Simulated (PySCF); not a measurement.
**Effect of structural changes**

Theory: TDA CAM-B3LYP/aug-cc-pVDZ excited states, vertical, gas phase (PySCF). Geometry: PBE0-D3(BJ)/def2-SVP.

Each molecule in one low-energy conformer.

Scalar relativity is left out, which matters for the atoms heavier than Zn.

Q: How does the vertical S1–T1 gap change along this series?
- C#CC1=CC(=C2C=C2)C=C1 (H replaced by ethynyl)
- C[Se]C1=CC=CC1=C1C=C1 (H replaced by SeCH3)
- [SiH3]C1=CC1=C1C=CC=C1 (H replaced by SiH3)
- C#CC1=CC=CC1=C1C=C1 (H replaced by ethynyl)
- COC1=CC=CC1=C1C=C1 (H replaced by OCH3)

A: 
```csv
molecule,S1 (eV),S1 from,f(S1),T1 (eV),T1 from,S1 − T1 (eV),S0–T1 spin-orbit coupling (cm⁻¹),S1–T1 spin-orbit coupling (cm⁻¹)
C#CC1=CC(=C2C=C2)C=C1,4.03,HOMO→LUMO,0.016,2.59,HOMO→LUMO+1,1.44,0.05,0.07
C[Se]C1=CC=CC1=C1C=C1,3.64,HOMO→LUMO+1 / HOMO→LUMO,0.076,2.50,HOMO→LUMO+1,1.14,1.09,0.19
[SiH3]C1=CC1=C1C=CC=C1,3.92,HOMO−1→LUMO,0.054,2.77,HOMO→LUMO+2,1.15,0.05,0.01
C#CC1=CC=CC1=C1C=C1,3.88,HOMO→LUMO+1 / HOMO→LUMO,0.143,2.46,HOMO→LUMO+1 / HOMO→LUMO,1.42,0.01,0.01
COC1=CC=CC1=C1C=C1,3.85,HOMO→LUMO / HOMO→LUMO+2,0.050,2.57,HOMO→LUMO+2,1.27,0.06,0.06
```
The vertical S1–T1 gap is lowest for C[Se]C1=CC=CC1=C1C=C1 and highest for C#CC1=CC(=C2C=C2)C=C1.

Run times: 5 timed runs behind this (inputs of 16 to 18 atoms) took 91 s to 2.7 min of wall time each (median 1.7 min), on one thread of Arm Neoverse V1 or Arm Neoverse V2. The hosts were shared, so the times are rough.
